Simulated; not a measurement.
**H-ended Si nanodots with Al on the central site: computed trends**

4 gas-phase species were relaxed and their properties computed with PBE-D3(BJ)/def2-SVP. The same level gave the geometry.

Orbital energies are measured against the vacuum level. The electron affinity is E(N) − E(N + 1) at the parent's geometry.

A: AlSi16H36 nanodot (central Si replaced) (53 atoms, charge 0, multiplicity 2)
B: AlSi28H36 nanodot (central Si replaced) (65 atoms, charge 0, multiplicity 2)
C: AlSi34H36 nanodot (central Si replaced) (71 atoms, charge 0, multiplicity 2)
D: AlSi58H60 nanodot (central Si replaced) (119 atoms, charge 0, multiplicity 2)

```
species  highest occupied spin orbital (eV)  vertical electron affinity (Delta-SCF) (eV)  dipole moment (D)
-------  ----------------------------------  -------------------------------------------  -----------------
A                                     -5.36                                         3.17               2.06
B                                     -5.67                                         3.73               0.86
C                                     -5.62                                         3.73               0.88
D                                     -5.47                                         4.01               1.63
```

The highest occupied spin orbital runs from -5.67 eV (B) to -5.36 eV (A), a spread of 0.31 eV. The vertical electron affinity (Delta-SCF) runs from 3.17 eV (A) to 4.01 eV (D), a spread of 0.84 eV. The dipole moment runs from 0.86 D (B) to 2.06 D (A), a spread of 1.20 D.

Limits: lone species in the gas phase, one start for each with no search for lower structures at the DFT level, no frequency check at the DFT level, no zero-point, thermal or spin–orbit terms unless named. Members left out of the table because their bonds changed, their electronic state was unstable or doubtful, or their runs didn't finish: 1.

Codes: unnamed code.
